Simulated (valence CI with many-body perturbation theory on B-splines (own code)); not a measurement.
**At XXXV: M1 decay**

Computed by configuration interaction combined with many-body perturbation theory (CI+MBPT): five valence electrons over a frozen Dirac-Fock core [Kr] 4d10, radial functions for each j: 7 s, 7 p, 7 d, 7 f, 4 g, 2 h, with the one-electron correlation potential Σ1, the two-electron term Σ2, the three-electron term Σ3, Breit, model QED; selected CI, second order for the rest, scaled by the run's own slope (own B-spline code, finite nucleus).

The last digits are not significant, and no measured levels were compared; by estimate large intervals hold to a few tenths of a per cent, small ones and those within an open d or f shell to about a per cent. Core correlation moves these levels by up to 6700 cm⁻¹, and in measured spectra 5 to 20 % of such shifts remained as error; rates that hang on mixing are uncertain with them. Among the levels kept, up to 670 cm⁻¹ of a level comes from second order outside the variational space, and about a tenth of that is noise between levels of different J, which matters for small intervals. Only levels of the ground parity were solved; by the run's estimate the other parity begins above the list, which can be wrong where configurations are misplaced.

Lines 1 to 50 of 120 in falling wavelength, among levels below 197720 cm⁻¹, chosen from the decays that carry over 1 % of a level's rate. Wavelengths and rates use the calculated energies. S is in atomic units (e²a₀⁴ for E2 and M2, e²a₀⁶ for E3), for M1 in squared Bohr magnetons. Weak lines are less certain than strong ones. Lines between different terms over intervals too small for the method are left out, as are lines whose strength nearly cancels. Where a level lies close to another of its J and parity, the split of strength between their lines is uncertain.

Levels are named by their leading jj configuration (3d3/2^4 stands for four electrons in 3d with j = 3/2), which in mixed levels can hold well under half, so a name can repeat and another be missing. Letters in brackets count levels of one name in rising energy.

| λ vac (nm) | Upper | Lower | Type | A (s⁻¹) | S (a.u.) |
| --- | --- | --- | --- | --- | --- |
| 2036 | (4f5/2^3 4f7/2^2) J=21/2 | (4f5/2^3 4f7/2^2) J=19/2 | M1 | 1.50e+00 | 1.03e+01 |
| 1513 | (4f5/2^4 4f7/2) J=1/2 | (4f5/2^4 4f7/2) J=3/2 [a] | M1 | 2.44e+01 | 6.28e+00 |
| 1449 | (4f5/2^4 4f7/2) J=13/2 | (4f5/2^4 4f7/2) J=11/2 [a] | M1 | 1.13e+01 | 1.79e+01 |
| 1276 | (4f5/2^4 4f7/2) J=13/2 | (4f5/2^4 4f7/2) J=15/2 | M1 | 7.39e+00 | 7.97e+00 |
| 1253 | (4f5/2^3 4f7/2^2) J=17/2 [b] | (4f5/2^3 4f7/2^2) J=19/2 | M1 | 1.01e+00 | 1.32e+00 |
| 971.4 | (4f5/2^3 4f7/2^2) J=17/2 [b] | (4f5/2^3 4f7/2^2) J=15/2 [b] | M1 | 1.38e+01 | 8.47e+00 |
| 717.1 | (4f5/2^4 4f7/2) J=11/2 [a] | (4f5/2^4 4f7/2) J=9/2 [a] | M1 | 1.44e+02 | 2.37e+01 |
| 672.1 | (4f5/2^3 4f7/2^2) J=9/2 [b] | (4f5/2^3 4f7/2^2) J=7/2 [a] | M1 | 7.97e+01 | 8.98e+00 |
| 651.5 | (4f5/2^4 4f7/2) J=3/2 [b] | (4f5/2^3 4f7/2^2) J=5/2 [b] | M1 | 5.27e+01 | 2.16e+00 |
| 642.8 | (4f5/2^4 4f7/2) J=11/2 [b] | (4f5/2^4 4f7/2) J=9/2 [b] | M1 | 7.38e+01 | 8.72e+00 |
| 616.4 | (4f5/2^4 4f7/2) J=7/2 [b] | (4f5/2^4 4f7/2) J=9/2 [a] | M1 | 2.38e+01 | 1.65e+00 |
| 596.7 | (4f5/2^3 4f7/2^2) J=17/2 [a] | (4f5/2^3 4f7/2^2) J=15/2 [a] | M1 | 5.61e+01 | 7.96e+00 |
| 560.3 | (4f5/2^4 4f7/2) J=9/2 [b] | (4f5/2^4 4f7/2) J=7/2 [b] | M1 | 1.90e+02 | 1.24e+01 |
| 555.3 | (4f5/2^3 4f7/2^2) J=19/2 | (4f5/2^3 4f7/2^2) J=17/2 [a] | M1 | 1.28e+02 | 1.62e+01 |
| 496.9 | (4f5/2^4 4f7/2) J=9/2 [b] | (4f5/2^4 4f7/2) J=11/2 [a] | M1 | 2.09e+01 | 9.50e-01 |
| 489.0 | (4f5/2^3 4f7/2^2) J=5/2 [d] | (4f5/2^3 4f7/2^2) J=7/2 [b] | M1 | 4.18e+01 | 1.09e+00 |
| 389.5 | (4f5/2^4 4f7/2) J=9/2 [a] | (4f5/2^4 4f7/2) J=7/2 [a] | M1 | 1.10e+03 | 2.41e+01 |
| 384.8 | (4f5/2^3 4f7/2^2) J=17/2 [b] | (4f5/2^3 4f7/2^2) J=17/2 [a] | M1 | 8.57e+00 | 3.26e-01 |
| 369.8 | (4f5/2^4 4f7/2) J=3/2 [b] | (4f5/2^3 4f7/2^2) J=5/2 [a] | M1 | 1.19e+02 | 8.92e-01 |
| 364.9 | (4f5/2^3 4f7/2^2) J=9/2 [b] | (4f5/2^3 4f7/2^2) J=11/2 [a] | M1 | 2.73e+01 | 4.92e-01 |
| 364.8 | (4f5/2^3 4f7/2^2) J=15/2 [b] | (4f5/2^3 4f7/2^2) J=13/2 [a] | M1 | 3.94e+02 | 1.13e+01 |
| 364.4 | (4f5/2^3 4f7/2^2) J=5/2 [a] | (4f5/2^4 4f7/2) J=7/2 [b] | M1 | 3.32e+02 | 3.57e+00 |
| 356.8 | (4f5/2^3 4f7/2^2) J=7/2 [a] | (4f5/2^3 4f7/2^2) J=5/2 [a] | M1 | 4.62e+02 | 6.22e+00 |
| 347.5 | (4f5/2^4 4f7/2) J=11/2 [b] | (4f5/2^4 4f7/2) J=13/2 | M1 | 4.60e+01 | 8.58e-01 |
| 334.3 | (4f5/2^4 4f7/2) J=7/2 [b] | (4f5/2^4 4f7/2) J=5/2 | M1 | 1.08e+03 | 1.20e+01 |
| 308.1 | (4f5/2^3 4f7/2^2) J=15/2 [b] | (4f5/2^3 4f7/2^2) J=15/2 [a] | M1 | 7.44e+01 | 1.29e+00 |
| 302.4 | (4f5/2^3 4f7/2^2) J=11/2 [b] | (4f5/2^3 4f7/2^2) J=11/2 [a] | M1 | 4.20e+02 | 5.17e+00 |
| 302.1 | (4f5/2^3 4f7/2^2) J=9/2 [b] | (4f5/2^3 4f7/2^2) J=9/2 [a] | M1 | 1.49e+02 | 1.52e+00 |
| 299.9 | (4f5/2^3 4f7/2^2) J=15/2 [a] | (4f5/2^4 4f7/2) J=13/2 | M1 | 4.06e+02 | 6.49e+00 |
| 297.6 | (4f5/2^3 4f7/2^2) J=9/2 [c] | (4f5/2^3 4f7/2^2) J=9/2 [a] | M1 | 4.53e+02 | 4.43e+00 |
| 293.5 | (4f5/2^4 4f7/2) J=9/2 [b] | (4f5/2^4 4f7/2) J=9/2 [a] | M1 | 2.44e+01 | 2.29e-01 |
| 280.2 | (4f5/2^4 4f7/2) J=11/2 [b] | (4f5/2^4 4f7/2) J=11/2 [a] | M1 | 9.07e+01 | 8.88e-01 |
| 273.5 | (4f5/2^3 4f7/2^2) J=13/2 [b] | (4f5/2^3 4f7/2^2) J=13/2 [a] | M1 | 1.14e+02 | 1.21e+00 |
| 273.0 | (4f5/2^3 4f7/2^2) J=13/2 [b] | (4f5/2^3 4f7/2^2) J=11/2 [a] | M1 | 6.20e+02 | 6.54e+00 |
| 270.6 | (4f5/2^3 4f7/2^2) J=9/2 [b] | (4f5/2^4 4f7/2) J=11/2 [b] | M1 | 1.01e+02 | 7.41e-01 |
| 268.5 | (4f5/2^3 4f7/2^2) J=9/2 [a] | (4f5/2^4 4f7/2) J=7/2 [b] | M1 | 1.45e+02 | 1.04e+00 |
| 267.1 | (4f5/2^3 4f7/2^2) J=9/2 [c] | (4f5/2^4 4f7/2) J=11/2 [b] | M1 | 2.17e+02 | 1.54e+00 |
| 265.8 | (4f5/2^3 4f7/2^2) J=7/2 [a] | (4f5/2^4 4f7/2) J=9/2 [b] | M1 | 2.52e+02 | 1.40e+00 |
| 260.5 | (4f5/2^3 4f7/2^2) J=13/2 [a] | (4f5/2^4 4f7/2) J=13/2 | M1 | 1.86e+03 | 1.71e+01 |
| 255.5 | (4f5/2^3 4f7/2^2) J=5/2 [b] | (4f5/2^4 4f7/2) J=7/2 [b] | M1 | 2.15e+02 | 7.98e-01 |
| 254.5 | (4f5/2^3 4f7/2^2) J=5/2 [c] | (4f5/2^3 4f7/2^2) J=3/2 [a] | M1 | 4.35e+02 | 1.60e+00 |
| 248.4 | (4f5/2^3 4f7/2^2) J=5/2 [c] | (4f5/2^3 4f7/2^2) J=5/2 [b] | M1 | 2.47e+02 | 8.44e-01 |
| 245.6 | (4f5/2^4 4f7/2) J=7/2 [a] | (4f5/2^5) J=5/2 | M1 | 3.56e+03 | 1.57e+01 |
| 242.8 | (4f5/2^3 4f7/2^2) J=15/2 [a] | (4f5/2^4 4f7/2) J=15/2 | M1 | 2.70e+03 | 2.30e+01 |
| 238.7 | (4f5/2^4 4f7/2) J=7/2 [b] | (4f5/2^4 4f7/2) J=7/2 [a] | M1 | 5.59e+02 | 2.25e+00 |
| 234.7 | (4f5/2^3 4f7/2^2) J=11/2 [b] | (4f5/2^4 4f7/2) J=11/2 [b] | M1 | 1.27e+02 | 7.30e-01 |
| 233.9 | (4f5/2^3 4f7/2^2) J=17/2 [b] | (4f5/2^3 4f7/2^2) J=15/2 [a] | M1 | 8.30e+00 | 7.09e-02 |
| 228.1 | (4f5/2^3 4f7/2^2) J=5/2 [d] | (4f5/2^3 4f7/2^2) J=3/2 [a] | M1 | 1.28e+03 | 3.38e+00 |
| 221.1 | (4f5/2^3 4f7/2^2) J=11/2 [a] | (4f5/2^4 4f7/2) J=11/2 [a] | M1 | 1.64e+03 | 7.89e+00 |
| 220.8 | (4f5/2^3 4f7/2^2) J=13/2 [a] | (4f5/2^4 4f7/2) J=11/2 [a] | M1 | 1.43e+03 | 7.99e+00 |

The calculation behind this took 8.6 min of wall time on one thread of Intel Xeon at 2.3 GHz. The host was shared, so the time is rough.
